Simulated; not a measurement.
Level of theory: PBE0-D3(BJ)/def2-SVP // PBE-D3(BJ)/def2-SVP run with an electronic-structure code. All species are isolated molecules in the gas phase. One relaxed conformer stands for a flexible species; it need not be the lowest.

Reference species: cubic cage (HSiO1.5)7(trifluoromethylSiO1.5) (neutral, multiplicity 1).

- HOMO–LUMO gap: 9.40 eV
- HOMO: -9.16 eV
- LUMO: 0.24 eV

Changed species: cubic cage (HSiO1.5)7(benzylSiO1.5) (Y = benzyl; the reference has Y = trifluoromethyl).

**Question.** Predict the effect on the HOMO–LUMO gap, HOMO and LUMO.

**Answer.** the HOMO–LUMO gap decreases by 2.75 eV, to 6.65 eV; the HOMO rises by 2.27 eV, to -6.89 eV; the LUMO drops by 0.49 eV, to -0.25 eV.
